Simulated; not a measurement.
Gas-phase electronic energies from the program, PBE0-D4/def2-TZVP geometries. CCSD(T)/CBS adds triple-zeta CCSD(T) − MP2 to the extrapolated MP2 energy (def2 sets, frozen cores). DFT in def2-TZVPP. For Ge outer-core shells are correlated without core-valence functions, which leaves a few kJ/mol of doubt a bond. Scalar relativity is left out up to krypton. Each species was taken in one conformer, which may not be the lowest.

Reaction (substitution at a C–C bond): `Cc1ccccn1` + `O[SiH2][GeH3]` → `CO[SiH2][GeH3]` + `c1ccncc1`

```
         species  r2SCAN0-D4 energy (Eh)
     `Cc1ccccn1`              -287.51106
 `O[SiH2][GeH3]`             -2445.30074
`CO[SiH2][GeH3]`             -2484.58175
      `c1ccncc1`              -248.20248
```

Problem. Work out ΔE.

Solution. ΔE = (-2484.58175) + (-248.20248) − (-287.51106) − (-2445.30074) = 0.02757 Eh = +72.4 kJ/mol. CCSD(T)/CBS gives +72.2 kJ/mol.

Problem. What do rigid-rotor, harmonic-oscillator terms from PBE0-D4/def2-TZVP frequencies (298.15 K, 1 bar) make of the CCSD(T)/CBS value? (Estimate.)

Solution. Computed: ΔZPE = +3.3 kJ/mol, ΔH = +74.9 kJ/mol, ΔS = -3 J/(mol·K), ΔG = +75.9 kJ/mol.

Largest T1 diagnostic among the species: 0.012.

In def2-TZVPP, CCSD(T) changes the Hartree–Fock value by +9.2 kJ/mol (the triples alone add +0.9 kJ/mol) and MP2 changes it by +16.3 kJ/mol. Leaving LDA and LC-ωPBE aside and taking each functional with its dispersion term where it has one, the values, not all of them listed here, spread over 12.3 kJ/mol, from BLYP-D4 to PBE-QIDH. LDA lies +6.6 kJ/mol from PBE without D4. From BLYP to BHLYP (50 % exact exchange), in def2-TZVPP and without D4, ΔE moves by +4.2 kJ/mol.

Wall times of runs on species here (9 to 14 atoms): BLYP-D4/def2-TZVPP single point (4 runs), 2.3 to 4.4 s each on 2 to 4 threads, plus one NVIDIA H100 GPU for one of the runs; PBE0-D4/def2-TZVP vibrational analysis (4 runs), 1.9 to 4.3 min each on 2 to 4 threads, plus one NVIDIA H100 GPU for one of the runs. They ran on various AMD EPYC and Arm Neoverse processors (where recorded). Some hosts and some GPUs were shared with other jobs. The program was a development build.
